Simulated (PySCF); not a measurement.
Cost against size for one kind of job: PBE0-D3(BJ)/def2-SVP geometry optimisation, gas phase in PySCF; work: geometry optimisation from a GFN2-xTB start. Hardware: Arm Neoverse V2, one thread, no GPU, on a shared host. Other jobs ran on the host; a repeat could differ by tens of per cent or more.

```json
{"species (SMILES)": "FP", "atoms": "4", "electrons": "26", "basis functions": "42", "SCF cycles": "27", "gradient evaluations": "5", "wall time": "1.9 s"}
{"species (SMILES)": "[H]B([H])N=C=O", "atoms": "6", "electrons": "28", "basis functions": "66", "SCF cycles": "37", "gradient evaluations": "6", "wall time": "5.3 s"}
{"species (SMILES)": "CCS[SiH2]N[SiH3]", "atoms": "17", "electrons": "74", "basis functions": "151", "SCF cycles": "122", "gradient evaluations": "18", "wall time": "2.8 min"}
{"species (SMILES)": "C[Si](C)(C)c1cccnc1", "atoms": "23", "electrons": "82", "basis functions": "209", "SCF cycles": "41", "gradient evaluations": "6", "wall time": "?"}
{"species (SMILES)": "C[Si](C)(C)c1ccccn1", "atoms": "23", "electrons": "82", "basis functions": "209", "SCF cycles": "72", "gradient evaluations": "10", "wall time": "?"}
```

Estimate the withheld figures.

`C[Si](C)(C)c1cccnc1`: 2.1 min; `C[Si](C)(C)c1ccccn1`: 3.5 min.

With all rows, how does the wall time grow with the number of basis functions N?

A straight line through log(time) against log(N) has slope 3.0 between N = 42 and 209, and the rows scatter about it by a factor of about 1.7 (standard error of the fit). This is a fit to these rows, whose iteration counts differ, not the method's formal scaling.

Which species took longest, and how many times the shortest run?

`C[Si](C)(C)c1ccccn1`, at 3.5 min: about 110 times the shortest (1.9 s).
